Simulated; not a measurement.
A set of 12 reactions (group exchange), with CCSD(T)/CBS values in kJ/mol:

```json
{"reaction": "`CC([SiH3])[SeH]` + `CBS` → `[SiH3]CBS` + `CC[SeH]`", "ΔE": "-14.8"}
{"reaction": "`CC(Cl)BCl` + CH₄ → `CBC(C)Cl` + HCl", "ΔE": "91.7"}
{"reaction": "`[NH2][Sc]([Cl])[O][SiH3]` + CH₄ → `[CH3][Sc]([NH2])[O][SiH3]` + HCl", "ΔE": "249.7"}
{"reaction": "`O=C([SiH3])[SiH2]S` + CH₄ → `C[SiH2]C(=O)[SiH3]` + H₂S", "ΔE": "67.0"}
{"reaction": "`CC1=CC(C)=[O+][B-](C)(Cl)O1` + CH₄ → `CC1=CC(C)=[O+][B-](C)(C)O1` + HCl", "ΔE": "110.7"}
{"reaction": "`[SiH3][Zn][GaH2]` + CH₃NH₂ → `N[CH2][Zn][SiH3]` + `[GaH3]`", "ΔE": "88.3"}
{"reaction": "`CBB(N)Br` + `COCF` → `CBCOC` + `NB(F)Br`", "ΔE": "-191.6"}
{"reaction": "`CC(Cl)BCl` + SiH₄ → `CC([SiH3])BCl` + HCl", "ΔE": "-63.0"}
{"reaction": "`C=C[S][GeH3]` + `BCBr` → `B[CH]([GeH3])Br` + `C=CS`", "ΔE": "57.5"}
{"reaction": "`CC(Cl)BCl` + CH₄ → `CC(C)BCl` + HCl", "ΔE": "-6.6"}
{"reaction": "`[OH][AlH][CH2][GaH2]` + `BBC` → `CB[BH][GaH2]` + `[CH3][AlH][OH]`", "ΔE": "18.0"}
{"reaction": "`BN[SiH](O)F` + `C=CS` → `BC(=C)S` + `N[SiH](O)F`", "ΔE": "103.8"}
```

Program: an electronic-structure code. Geometries: PBE0-D4/def2-TZVP. ΔE: electronic, gas phase. CCSD(T)/CBS is the MP2 limit (def2-TZVPP, def2-QZVPP) plus CCSD(T) − MP2 in def2-TZVPP, frozen cores. This one scheme is used for every species. DFT in def2-TZVPP. B3LYP here is the variant with VWN-RPA as its local correlation; programs differ in this. For Br, Ga, Ge, Sc, Se outer-core shells are correlated without core-valence functions, which leaves a few kJ/mol of doubt a bond. Scalar relativity is left out up to krypton. Each species was taken in one conformer, which may not be the lowest. Close contacts that the SMILES don't draw, and that count in the energies: B···Cl 2.43 Å in `CC(Cl)BCl`; Cl···B 2.30 Å in `CBC(C)Cl`; Br···B 2.32 Å in `BCBr`; Ga···O 2.25 Å in `[OH][AlH][CH2][GaH2]`.

Task: Give the mean, mean absolute and largest difference (level minus CCSD(T)/CBS, kJ/mol) for: PBE-D4, PBE0-D4, B3LYP-D4, ωB97X-V, B2PLYP, r2SCAN, PBE0, B3LYP, SCS-MP2/def2-TZVPP, CCSD/def2-TZVPP, CCSD(T)/def2-TZVPP, MP2/def2-QZVPP, HF/CBS(def2), CCSD/CBS(def2). (Estimate.)

Result: Computed: 
```csv
level,mean,mean absolute,largest
PBE-D4,1.2,5.5,-17.8
PBE0-D4,1.3,3.4,-9.6
B3LYP-D4,1.9,4.2,-11.6
ωB97X-V,0.7,2.5,5.3
B2PLYP,2.1,4.4,10.5
r2SCAN,2.4,5.4,10.8
PBE0,1.5,4.2,-12.1
B3LYP,2.2,6.2,-17.0
SCS-MP2/def2-TZVPP,0.9,3.1,-7.3
CCSD/def2-TZVPP,-1.1,2.2,-6.3
CCSD(T)/def2-TZVPP,-0.4,1.9,-4.7
MP2/def2-QZVPP,0.6,3.9,-8.7
HF/CBS(def2),4.0,8.5,21.2
CCSD/CBS(def2),-0.7,1.6,4.0
```

The largest T1 diagnostic in the set is 0.016, for `O=C([SiH3])[SiH2]S` (customary mark 0.02).

CCSD(T)/CBS is a level of theory with its own doubt, and the functionals carry their triple-zeta basis error, so these figures describe this set and don't rank the functionals.

Wall-clock times of runs on species here (2 to 23 atoms): PBE-D4/def2-TZVPP single point (37 runs), 0.2 to 4.8 s each on 2 to 4 threads, plus one NVIDIA H100 GPU for 3 of the runs; wB97X-V/def2-TZVPP single point (37 runs), 0.45 to 15 s each on 2 to 4 threads, plus one NVIDIA H100 GPU for 3 of the runs; MP2/def2-QZVPP single point (28 runs), 4.9 to 48 s each on 2 to 4 threads, plus one NVIDIA H100 GPU for 3 of the runs; PBE0-D4/def2-TZVP vibrational analysis (32 runs), 1.5 s to 3.5 min each on 2 to 4 threads, plus one NVIDIA H100 GPU for one of the runs. They ran on various AMD EPYC, Arm Neoverse and Intel Xeon processors (where recorded). Some hosts and some GPUs were shared, and the program was a development build.
